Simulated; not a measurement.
Input (CCSD(T)/STO-3G):

Input:
```yaml
crystal:
  periodic: [false, false, false]
  atoms:
    - {symbol: C, position_ang: [-2.43277278, 0.10579874, -0.05190472]}
    - {symbol: C, position_ang: [-0.99922782, 0.58830399, -0.06370154]}
    - {symbol: C, position_ang: [-0.11162489, -0.35959088, 0.02596769]}
    - {symbol: Cl, position_ang: [1.76201171, -0.03261829, 0.03417021]}
    - {symbol: H, position_ang: [-2.95616935, 0.42684390, -0.96185182]}
    - {symbol: H, position_ang: [-2.98740826, 0.56219915, 0.77821323]}
    - {symbol: H, position_ang: [-2.57697373, -0.99583124, 0.03119948]}
    - {symbol: H, position_ang: [-0.17189485, -1.44577189, 0.10937695]}
basis:
  gaussian:
    orbitals: STO-3G
total_charge: -1
magnetization: {spin_polarized: false}
correlation: {method: ccsd_t, electrons: outside_noble_gas}
```

End of the output:

```
WARN dft: RAYON_NUM_THREADS=4 ignored (pool sized by the plan → 4); use --threads N
Functional definition: HF
integrals: 0.00 GiB planned
360 factors; integrals over basis functions are off by at most 4.3e-5 eV
mean field: 0.07 GiB planned
mean field evaluation 1: about -15477.4924 eV, gradient 2.5e1 eV
mean field evaluation 2: about -15477.6570 eV, gradient 2.5e1 eV
mean field evaluation 4: about -15480.1021 eV, gradient 2.7e0 eV
mean field evaluation 8: about -15480.1587 eV, gradient 7.1e-2 eV
mean field evaluation 16: about -15479.9972 eV, gradient 1.1e0 eV
mean field -15480.15870238 eV, -568.8853394839 hartree, gradient 8.7e-7 eV, S^2 0.000000; 0 other end points of the search recorded, 0 dependent functions left out
8 core orbitals not correlated
reference -15480.15870238 eV, -568.8853394839 hartree; 12, 12 occupied and 8, 8 virtual orbitals, 360 factors
second order -4.38537026 eV of doubles, -0.00000000 eV of singles
coupled cluster: 0.05 GiB planned
cycle   1  -5.09785351 eV  change   -7.1e-1 eV  update   9.3e-2
cycle   2  -5.57383923 eV  change   -4.8e-1 eV  update   4.2e-2
cycle   3  -5.64986636 eV  change   -7.6e-2 eV  update   1.9e-2
cycle   4  -5.66209810 eV  change   -1.2e-2 eV  update   1.1e-2
cycle   5  -5.66110420 eV  change    9.9e-4 eV  update   3.9e-3
cycle   6  -5.66243467 eV  change   -1.3e-3 eV  update   1.4e-3
cycle   7  -5.66281697 eV  change   -3.8e-4 eV  update   4.1e-4
cycle   8  -5.66294927 eV  change   -1.3e-4 eV  update   1.2e-4
cycle   9  -5.66297848 eV  change   -2.9e-5 eV  update   4.0e-5
cycle  10  -5.66296920 eV  change    9.3e-6 eV  update   1.1e-5
coupled cluster: 0.05 GiB planned
perturbative correction -0.09365330 eV, -0.0034416951 hartree
Total energy: -15485.91532487 eV, -569.0968914586 hartree
```
